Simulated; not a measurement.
Reactions of `C[CH2][Mg][CH2]C`.

Program: an electronic-structure code. Geometries: PBE0-D4/def2-TZVP. ΔE: electronic, gas phase. CCSD(T)/CBS is the MP2 limit (def2-TZVPP, def2-QZVPP) plus CCSD(T) − MP2 in def2-TZVPP, frozen cores. This one scheme is used for every species, atoms too. DFT in def2-TZVPP. No spin–orbit coupling; open shells (•) take unrestricted orbitals. Spin–orbit coupling would lower the free atoms: a little for C. Elements past krypton have def2 core potentials. For Br, In, Mg, Sn outer-core shells are correlated without core-valence functions, so the limit isn't a true one: a few kJ/mol of doubt a bond, and 10 to 20 or more in all where bonds break to atoms. Scalar relativity is left out up to krypton. Each species was taken in one conformer, which may not be the lowest.

```tsv
reaction	revPBE-D4 (kcal/mol)	PBE0-D4 (kcal/mol)	r2SCAN-D4 (kcal/mol)	CCSD(T)/CBS(def2) (kcal/mol)
`C[CH2][Mg][CH2]C` + `COCF` → `C[CH2][Mg][O]C` + `CCCF`	-36.2	-37.7	-39.2	-40.1
`C[CH2][Mg][CH2]C` + `[OH][Sn][OH]` → `C[CH2][Mg][OH]` + `C[CH2][Sn][OH]`	-9.2	-10.6	-10.4	-11.0
`C[CH2][Mg][CH2]C` + `CCCCCCC` → `CCCCCC(C)C` + `C[CH2][Mg][CH3]`	-6.7	-6.6	-7.3	-7.4
`C[CH2][Mg][CH2]C` + H₂O → `C[CH2][Mg][OH]` + `CC`	-35.8	-37.0	-39.7	-37.9
`C[CH2][Mg][CH2]C` + `C[O][ZnH]` → `C[CH2][Mg][O]C` + `C[CH2][ZnH]`	-19.6	-20.6	-20.9	-20.6
`C[CH2][Mg][CH2]C` + `[OH][InH][Br]` → `C[O][InH][Br]` + `C[CH2][Mg][CH3]`	6.5	6.7	5.8	7.0
`C[CH2][Mg][CH2]C` → 4 C• + 10 H• + Mg (atom)	1278.8	1291.1	1290.0	1288.9
`C[CH2][Mg][CH2]C` + `N[SiH](N)F` → `CN[SiH](N)F` + `C[CH2][Mg][CH3]`	3.1	3.3	3.4	3.9
`C[CH2][Mg][CH2]C` + `CCO` → `CCOCC` + `C[CH2][MgH]`	6.8	7.4	7.1	9.9
`C[CH2][Mg][CH2]C` + H₂ → `C[CH2][MgH]` + `CC`	-12.6	-14.4	-13.6	-11.6
```

Largest T1 diagnostic: 0.018, for `[OH][Sn][OH]`.

Wall times of runs on species here (2 to 26 atoms): revPBE-D4/def2-TZVPP single point (22 runs), 0.1 to 6 s each on 2 to 6 threads, plus one NVIDIA H100 GPU for 3 of the runs; PBE0-D4/def2-TZVP vibrational analysis (20 runs), 0.15 s to 3.1 min each on 2 to 4 threads, plus one NVIDIA H100 GPU for 2 of the runs. They ran on various AMD EPYC, Arm Neoverse and Intel Xeon processors (where recorded). Some hosts and some GPUs were shared, so the times are rough. The program was a development build.
